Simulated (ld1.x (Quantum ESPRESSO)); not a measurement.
# Logarithmic derivatives: praseodymium (Pr), TM semilocal

Pr (Z = 59), norm-conserving Troullier–Martins (semilocal form), made with ld1.x (Quantum ESPRESSO) 7.5 (LDA (PZ), scalar-relativistic). Core [Kr] 4d10, reference 4f3 5s2 5p6 5d0 6s1.5 6p0 (charge +0.5). Waves: 5s (bound): rc 1.50 bohr; 5d (bound, empty): rc 3.45 bohr; 4f (bound): rc 1.70 bohr; 5p (bound): rc 2.90 bohr. Local part: the p channel. Core correction: a·sin(br)/r model core, default radius (core density twice the valence density).

Occupied shells without a wave of their own: 6s. They enter only through the test configuration that unscreens the potential, and ld1.x also counts them in the model core charge.

The phase is arctan(r·u′/u) with u = r·R(r), unwrapped; energies in Ry, scanned from -5 to 5 Ry. A pole is an energy at which the radial function vanishes at the test radius. The pseudo phase is shifted by a multiple of π to meet the all-electron one at the reference energy, and phase errors are pseudo minus all-electron; the curves can meet again beyond the range given. Levels narrower than the energy grid can be missing from the lists of poles.

**Question.** For each channel, where are the poles, and over which energies does the pseudopotential scatter like the atom?

**Answer.**

```
channel  radius (bohr)  reference energy (Ry)  poles, all-electron  poles, pseudo  unbroken range about the reference energy with phases within 0.05 rad  phase error 1 Ry above the reference energy (rad)
      s           3.73                  -3.08          -3.07, 0.85    -3.07, 0.81                                                              below 2.3                                             -0.000
      p           3.73                  -1.79          -1.74, 1.69    -1.74, 1.37                                                             below -0.4                                             -0.009
      d           3.73                  -0.35           0.01, 3.26     0.02, 3.25                                                              below 1.2                                             +0.006
      f           3.73                  -0.31          -0.28, 1.95    -0.28, 2.07                                                              below 0.6                                             +0.080
```

ld1.x takes every shell without a wave as core, so the model core holds the 6s electrons as well and exchange and correlation see them twice. This cancels in the reference configuration, but the file is broken for other ones, and its errors say nothing about a proper core correction.

Phases in the p channel:

```
E (Ry)  all-electron  pseudo
 -5.00         1.442   1.442
 -4.48         1.433   1.433
 -3.96         1.422   1.422
 -3.44         1.408   1.408
 -2.92         1.388   1.387
 -2.40         1.352   1.351
 -1.88         0.986   0.984
 -1.36        -1.789  -1.791
 -0.84        -1.900  -1.908
 -0.32        -2.167  -2.224
  0.20        -3.564  -3.869
  0.72        -4.450  -4.531
  1.24        -4.636  -4.688
  1.76        -4.723  -4.778
  2.28        -4.789  -4.876
  2.80        -4.867  -5.104
  3.32        -5.021  -6.735
  3.84        -5.806  -7.597
  4.36        -7.425  -7.742
  4.88        -7.677  -7.806
```

Cost: the run behind this took 3 s of wall time on one thread (processor not recorded).
